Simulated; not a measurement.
`[NH2][GeH2][CH2]F` + `[F][Al]([Cl])[GeH3]` → `F[CH2][GeH2][GeH3]` + `[NH2][Al]([F])[Cl]`  (redistribution)

Program: an electronic-structure code. Geometries: PBE0-D4/def2-TZVP. ΔE: electronic, gas phase. CBS: MP2 limit from def2 TZ/QZ plus the TZ coupled-cluster correction, frozen cores. DFT in def2-TZVPP. B3LYP here is the variant with VWN-RPA as its local correlation; programs differ in this. For Ge outer-core shells are correlated without core-valence functions, which leaves a few kJ/mol of doubt a bond. Scalar relativity is left out up to krypton. One conformer a species, not always the lowest.

`[NH2][GeH2][CH2]F`:

Cartesian coordinates in Å:
```
N 1.654 -0.431 -0.638
Ge 0.322 -0.402 0.628
C -1.331 0.498 0.010
F -1.034 1.802 -0.372
H 1.958 0.489 -0.926
H 1.429 -0.965 -1.466
H 0.873 0.355 1.846
H -0.025 -1.862 0.972
H -1.760 -0.019 -0.854
H -2.087 0.536 0.801
```

`[F][Al]([Cl])[GeH3]`:

Z-matrix (Å, degrees):
```
Ge
Al 1 2.454
H 1 1.538 2 110.3
H 1 1.538 2 110.3 3 -119.0
H 1 1.536 2 111.2 3 120.5
Cl 2 2.087 1 123.3 3 -121.1
F 2 1.644 1 119.8 3 59.0
```

`F[CH2][GeH2][GeH3]`:

Cartesian coordinates in Å:
```
F -2.065 -0.001 0.964
C -1.096 -0.993 1.007
Ge 0.165 -0.773 -0.504
Ge 0.960 1.513 -0.565
H -1.598 -1.963 0.963
H -0.567 -0.915 1.961
H 1.330 -1.759 -0.286
H -0.548 -1.143 -1.817
H -0.191 2.474 -0.893
H 1.553 1.892 0.802
H 2.056 1.667 -1.633
```

`[NH2][Al]([F])[Cl]`:

```xyz
6

N    -0.706   -0.107    0.700
Al    0.578    0.141   -0.456
F     1.860    1.087   -0.061
Cl    0.520   -0.743   -2.337
H    -0.730    0.294    1.623
H    -1.521   -0.673    0.530
```

| level | ΔE (kJ/mol) | difference from CCSD(T)/CBS |
| --- | --- | --- |
| PBE-D4 | -85.2 | 6.2 |
| r2SCAN-D4 | -94.3 | -2.9 |
| ωB97X-V | -88.7 | 2.7 |
| B2PLYP | -92.3 | -0.9 |
| r2SCAN | -93.9 | -2.5 |
| B3LYP | -91.1 | 0.3 |
| MP2/def2-TZVPP | -95.4 | -4.0 |
| CCSD/def2-TZVPP | -91.8 | -0.4 |
| HF/def2-QZVPP | -90.4 | 1.0 |
| MP2/def2-QZVPP | -96.0 | -4.6 |
| CCSD(T)/CBS | -91.4 | 0 |

Largest T1 diagnostic among the species: 0.012.

From PBE to PBE0 (25 % exact exchange), in def2-TZVPP and without D4, ΔE moves by −3.3 kJ/mol.

CCSD(T)/CBS has its own doubt, a few kJ/mol and more with outer-core shells, so smaller differences from it don't rank the levels.

Wall-clock times of runs on species here (6 to 11 atoms): PBE-D4/def2-TZVPP single point (4 runs), 1.9 to 3.7 s each on 2 to 4 threads; r2SCAN-D4/def2-TZVPP single point (4 runs), 3.8 to 7.5 s each on 2 to 4 threads; PBE0-D4/def2-TZVP relaxation (4 runs), 7 to 24 s each on 2 to 4 threads, plus one NVIDIA H100 GPU for 2 of the runs; PBE0-D4/def2-TZVP vibrational analysis (3 runs), 56 s to 1.9 min each on 2 to 4 threads, plus one NVIDIA H100 GPU for one of the runs. They ran on AMD EPYC 7R13 or Arm Neoverse V1 (where recorded). Some hosts and some GPUs were shared, so the times are rough. The program was a development build.
